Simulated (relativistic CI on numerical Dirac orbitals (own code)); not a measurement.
## Bh61+: q coefficients and field-shift factors

These numbers are calculated, not measured: Dirac-Coulomb-Breit CI, orbitals from a KLI potential per configuration, derivatives by finite differences, unscaled Slater integrals, QED left out (own radial code, finite nucleus).

Configurations in the expansion (outside the closed core [Ar] 3d10): 4s2 4p6 4d10, 4s2 4p6 4d9 4f, 4s2 4p5 4d10 4f, 4s 4p6 4d10 4f, 4s2 4p6 4d9 5s, 4s2 4p6 4d9 5p. Double excitations out of closed p, d and f shells are left out; levels of such configurations are missing from the list, as are those of other unlisted configurations, and high levels can miss mixing partners.

With x = (α/α₀)² − 1 an excitation energy changes as ω = ω₀ + qx; K = 2q/ω₀ is the relative enhancement. Terms are leading LS components, so labels can repeat. The field-shift factor is F = δν/δ⟨r²⟩ for the transition from the lowest level.

Lowest level 4s2 4p6 4d10 1S_0.

```
               Level  ω₀ (cm⁻¹)   q (cm⁻¹)       K  F (GHz/fm²)
4s2 4p6 4d9 4f 3P°_0    2838082      25900  0.0183          338
4s2 4p6 4d9 4f 3P°_1    2889914      35060  0.0243          342
4s2 4p6 4d9 4f 3H°_5    2933058      18820  0.0128          342
4s2 4p6 4d9 4f 3D°_2    2948167      26100  0.0177          342
4s2 4p6 4d9 4f 3F°_3    2985526      24340  0.0163          343
4s2 4p6 4d9 4f 3G°_4    2992834      21800  0.0146          345
4s2 4p6 4d9 4f 3H°_6    3201587     294900   0.184          413
4s2 4p6 4d9 4f 1D°_2    3217739     300500   0.187          413
4s2 4p6 4d9 4f 3F°_4    3273328     298700   0.183          414
4s2 4p6 4d9 4f 3G°_5    3296977     297500    0.18          418
4s2 4p6 4d9 4f 3D°_3    3306425     298800   0.181          418
4s2 4p6 4d9 4f 3D°_1    3441828     415700   0.242          441
4s2 4p6 4d9 4f 3H°_4    3872710  1.011e+06   0.522          546
```

At this charge energies of transitions that change n are usually good to better than 1 %, and those within a shell (Δn = 0) to a few per cent.
